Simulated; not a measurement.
Species: Pb I. Configuration: [Hg] 6p2 (the NIST ground configuration). Calculated with a radial shooting solver on a logarithmic mesh with Libxc functionals: Dirac Kohn-Sham, PBE, spin-unpolarised, spherical densities, point nucleus; open shells fill j = l - 1/2 first.

Spin-orbit splittings of the eigenvalues, e(l+1/2) - e(l-1/2), with zeta = 2 splitting/(2l+1) and mean radii in bohr:

shell  occ.  splitting (eV)  zeta (eV)  <r> j=l-1/2  <r> j=l+1/2
2p        6            2190       1460      0.05487      0.06380
3p        6           488.6      325.8       0.1644       0.1807
3d       10           104.0      41.58       0.1570       0.1619
4p        6           119.6      79.74       0.3853       0.4198
4d       10           22.32      8.926       0.4246       0.4356
4f       14           5.031      1.437       0.4508       0.4571
5p        6           22.34      14.89       0.9130        1.005
5d       10           2.574      1.030        1.281        1.331
6p        2           1.370     0.9131        3.094        3.655

The run behind this took 0.29 s of wall time on one thread of Arm Neoverse N1. The host was shared with other jobs, which can slow a run.
